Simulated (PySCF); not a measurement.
# Exact simulation of a proton spin system

Molecule: metadifluorobenzene (SMILES Fc1cccc(F)c1).

Molfile (atoms numbered from 1):
```
C6H4F2
     RDKit          3D

 12 12  0  0  0  0  0  0  0  0999 V2000
   -1.5204   -1.5293    1.5990 F   0  0  0  0  0  0  0  0  0  0  0  0
   -0.7526   -0.7760    0.8062 C   0  0  0  0  0  0  0  0  0  0  0  0
    0.6034   -1.0335    0.7451 C   0  0  0  0  0  0  0  0  0  0  0  0
    1.3852   -0.2422   -0.0830 C   0  0  0  0  0  0  0  0  0  0  0  0
    0.8258    0.7823   -0.8319 C   0  0  0  0  0  0  0  0  0  0  0  0
   -0.5356    0.9969   -0.7330 C   0  0  0  0  0  0  0  0  0  0  0  0
   -1.0911    1.9802   -1.4474 F   0  0  0  0  0  0  0  0  0  0  0  0
   -1.3526    0.2334    0.0783 C   0  0  0  0  0  0  0  0  0  0  0  0
    1.0251   -1.8363    1.3354 H   0  0  0  0  0  0  0  0  0  0  0  0
    2.4507   -0.4272   -0.1457 H   0  0  0  0  0  0  0  0  0  0  0  0
    1.4228    1.4082   -1.4818 H   0  0  0  0  0  0  0  0  0  0  0  0
   -2.4165    0.4180    0.1412 H   0  0  0  0  0  0  0  0  0  0  0  0
  1  2  1  0
  2  3  1  0
  3  4  2  0
  4  5  1  0
  5  6  2  0
  6  7  1  0
  6  8  1  0
  8  2  2  0
  3  9  1  0
  4 10  1  0
  5 11  1  0
  8 12  1  0
M  END
```

- σ from GIAO-B97-2/pcSseg-2
- couplings computed with B3LYP/pcJ-2 (spin–dipole term only in couplings to heteroatoms)
- coordinates at the PBE0-D3(BJ)/def2-TZVP level
- code: PySCF
- no solvent, one computed conformer, non-relativistic Hamiltonian, fast rotation and ring inversion assumed for equivalent nuclei

Scale: 1H against TMS (reference shieldings calculated alike).

Shifts (ppm): F1/F7 -111.3, H9/H11 7.02, H10 7.55, H12 6.96.
Couplings (Hz): F1–F7: 5.5; F1–H9, F7–H11: 9.3; F1–H10, F7–H10: 6.2; F1–H11, F7–H9: -0.8; F1–H12, F7–H12: 10.4; H9–H10, H10–H11: 9.9; H9–H11: 0.8; H9–H12, H11–H12: 2.6; H10–H12: 0.2.

The 6-spin Hamiltonian (Zeeman plus full scalar coupling among like nuclei) was diagonalised exactly; lines are Lorentzian, 0.7 Hz wide, and the maxima above 3 % are listed with the tallest set to 100.

**Question.** Give the 1H peak list of this spin system at 250 MHz.

**Answer.** 
Hz from δ = 0 (height): 1904.1 (12), 1903.2 (11), 1899.1 (5), 1897.8 (27), 1895.2 (14), 1893.8 (33), 1891.5 (20), 1887.8 (60), 1884.6 (20), 1884.2 (20), 1881.9 (26), 1881.4 (29), 1878.0 (41), 1871.8 (25), 1770.3 (7), 1769.0 (9), 1767.8 (9), 1765.4 (48), 1764.0 (37), 1763.1 (49), 1762.7 (50), 1761.6 (46), 1760.2 (13), 1758.0 (38), 1756.8 (64), 1755.5 (59), 1754.5 (75), 1754.1 (78), 1753.3 (100), 1752.0 (59), 1750.4 (45), 1748.9 (27), 1747.4 (39), 1746.7 (39), 1746.2 (43), 1745.6 (38), 1744.5 (53), 1742.5 (52), 1742.1 (51), 1741.8 (50), 1739.9 (74), 1737.3 (26), 1732.0 (28), 1729.5 (39), 1726.9 (17)

**Question.** And at 700 MHz?

**Answer.** 
Hz from δ = 0 (height): 5301.2 (23), 5295.0 (47), 5291.3 (47), 5288.9 (26), 5285.2 (99), 5281.5 (29), 5279.0 (47), 5275.2 (53), 5269.1 (27), 4929.4 (8), 4928.1 (10), 4926.8 (10), 4924.5 (58), 4923.1 (39), 4921.9 (63), 4920.7 (43), 4919.5 (15), 4917.1 (44), 4916.0 (71), 4914.6 (93), 4913.4 (93), 4912.0 (75), 4910.9 (45), 4908.4 (16), 4907.6 (31), 4907.1 (33), 4906.1 (54), 4904.9 (39), 4904.6 (39), 4903.5 (62), 4901.3 (10), 4899.8 (11), 4898.7 (9), 4884.9 (30), 4882.3 (48), 4879.7 (23), 4874.5 (59), 4871.9 (100), 4869.4 (47), 4864.2 (29), 4861.6 (50), 4858.9 (24)

**Question.** Among coupled protons with different shifts, which pair is furthest from first order, and how does the field change that?

**Answer.** H9 and H12: Δν/J is about 5.8 at 250 MHz (intermediate, with clear roofing) and 16.2 at 700 MHz (close to first order). J in Hz doesn't depend on the field, while Δν in Hz grows in proportion to it. The system also holds chemically equivalent protons that couple differently to a partner (AA′BB′ or AA′XX′ type), and that part stays second order at any field.

Wall-clock times with 12 atoms in the input: B97-2/pcSseg-2 NMR shielding, 47 s; B3LYP/pcJ-2 indirect spin-spin coupling, 2 min. They ran on 2 threads of Intel Xeon Platinum 8259CL. Each time covers all that its run computed. The hosts were shared with other jobs.
